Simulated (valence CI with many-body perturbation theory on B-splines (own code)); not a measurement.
The numbers below are computed, except where a source is named.
**Sensitivity of CI+MBPT for Er⁴⁷⁺**

Level of theory: relativistic CI+MBPT: three valence electrons over a frozen Dirac-Fock core [Ar], radial functions for each j: 6 s, 6 p, 5 d, 5 f, 1 g, with the one-electron correlation potential Σ1 (screened to all orders), the two-electron term Σ2, the three-electron term Σ3, Breit, model QED; selected single and double excitations, second order for the rest, scaled by the run's own slope (own B-spline code, finite nucleus).

No measured spectrum was set against this ion. As an estimate, large intervals hold to a few tenths of a per cent, small ones and those within an open d or f shell to about a per cent. Only levels of the ground parity were solved; by the run's estimate the other parity begins above the list, which can be wrong where configurations are misplaced.

The reference run has the lowest level (3d3/2^3) J=3/2 and an ionisation energy of 4038.71 eV. Its largest variational space holds 2196 state functions.

Levels are named by their leading jj configuration (3d3/2^4 stands for four electrons in 3d with j = 3/2), which in mixed levels can hold well under half, so a name can repeat and another be missing. Letters in brackets count levels of one name in rising energy.

Changed runs:
A. highest l in the core sums 6 → 7
B. scale of Σ2 1 → 0.5; scale of Σ1 1 → 1.1
C. size limit of the variational space 10000 → 3000
D. logarithmic knot step 0.27 → 1.1 (bad on purpose)

Excitation energies of the reference run in cm⁻¹, and shifts in cm⁻¹:

| Level | Reference | A | B | C | D |
| --- | --- | --- | --- | --- | --- |
| (3d3/2^2 3d5/2) J=5/2 [a] | 338057 | -0.9 | -1552 | 0 | +63 |
| (3d3/2^2 3d5/2) J=3/2 | 386053 | -0.8 | +264 | 0 | +62 |
| (3d3/2^2 3d5/2) J=7/2 | 409782 | -0.8 | -882 | 0 | +71 |
| (3d3/2^2 3d5/2) J=9/2 | 413147 | -0.7 | -1456 | 0 | +74 |
| (3d3/2^2 3d5/2) J=1/2 | 423965 | -0.8 | +1314 | 0 | +63 |
| (3d3/2^2 3d5/2) J=5/2 [b] | 584536 | -0.7 | +2167 | 0 | +80 |
| (3d3/2 3d5/2^2) J=7/2 [a] | 742063 | -1.6 | -2117 | 0 | +133 |
| (3d3/2 3d5/2^2) J=9/2 | 773540 | -1.6 | -2326 | 0 | +139 |
| (3d3/2 3d5/2^2) J=3/2 [a] | 811019 | -1.5 | +72 | 0 | +133 |
| (3d3/2 3d5/2^2) J=1/2 | 832064 | -1.5 | +948 | 0 | +134 |
| (3d3/2 3d5/2^2) J=11/2 | 844621 | -1.5 | -2174 | 0 | +148 |
| (3d3/2 3d5/2^2) J=5/2 [a] | 849528 | -1.4 | +1135 | 0 | +128 |
| Ionisation energy (eV) | 4038.71 | -0.018 | -2.70 | 0 | -0.043 |

No effect on these energies: C.

Cost: 4 timed runs behind this took 16 to 24 s of wall time each, on one thread of Arm Neoverse N1. The hosts were shared with other jobs.
